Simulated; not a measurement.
Compare A (`C=C1N[SiH]1N`) with its isomer B (`C/N=C1\N[SiH2]1`).

Isolated molecules relaxed with PBE0-D4/def2-TZVP; ΔE leaves out vibrations. CCSD(T)/CBS is the MP2 limit (def2-TZVPP, def2-QZVPP) plus CCSD(T) − MP2 in def2-TZVPP, frozen cores. Functionals use def2-TZVPP. B3LYP here is the variant with VWN-RPA as its local correlation; programs differ in this. Each species was taken in one conformer, which may not be the lowest.

A:

Z-matrix (Å, degrees):
```
Si
N 1 1.688
C 1 1.808 2 126.7
N 1 1.698 2 121.8 3 57.7
H 1 1.478 2 106.6 3 -158.5
H 2 1.005 1 122.4 3 158.8
H 2 1.005 1 124.0 3 -17.8
C 3 1.328 1 162.4 2 -80.5
H 4 1.008 1 158.1 2 95.1
H 8 1.082 3 120.2 1 3.2
H 8 1.086 3 121.9 1 -176.9
```

B:

Z-matrix (Å, degrees):
```
C
N 1 1.448
H 1 1.091 2 109.3
H 1 1.096 2 110.4 3 117.7
H 1 1.099 2 113.8 3 -120.9
C 2 1.256 1 117.3 3 150.7
Si 6 1.823 2 158.0 1 175.6
N 6 1.390 2 138.8 1 -0.4
H 7 1.482 6 124.6 2 85.9
H 7 1.482 6 122.0 2 -76.1
H 8 1.008 6 131.5 2 12.6
```

(1) Which isomer does CCSD(T)/CBS put lower? Give the gap. (Estimate.)

(2) Give E(B) − E(A) in kcal/mol with r2SCAN-D4, B3LYP-D4, CCSD(T)/def2-TZVPP, B3LYP, PBE0-D4, PBE-D4, HF/def2-TZVPP. (Best estimate.)

Largest T1 diagnostic: 0.014.

## Answers

(1) Computed: A, by 30.8 kcal/mol.

(2) The program gave: r2SCAN-D4 28.9, B3LYP-D4 28.6, CCSD(T)/def2-TZVPP 28.9, B3LYP 28.4, PBE0-D4 28.3, PBE-D4 26.1, HF/def2-TZVPP 30.7. None reverses the order clearly.

From PBE to PBE0 (25 % exact exchange), in def2-TZVPP and without D4, E(B) − E(A) moves by +2.2 kcal/mol.

Wall-clock times of runs on species here (11 atoms): PBE-D4/def2-TZVPP single point (2 runs), 2.2 to 2.5 s each; PBE0-D4/def2-TZVPP single point (2 runs), 2.6 to 3 s each; r2SCAN-D4/def2-TZVPP single point (2 runs), 4.4 to 5 s each; MP2/def2-QZVPP single point (2 runs), 19 to 23 s each; CCSD(T)/def2-TZVPP single point (2 runs), 2.1 to 2.3 min each; PBE0-D4/def2-TZVP vibrational analysis, 2.4 min. They ran on 4 threads of Arm Neoverse V2. The hosts were shared, and the program was a development build.
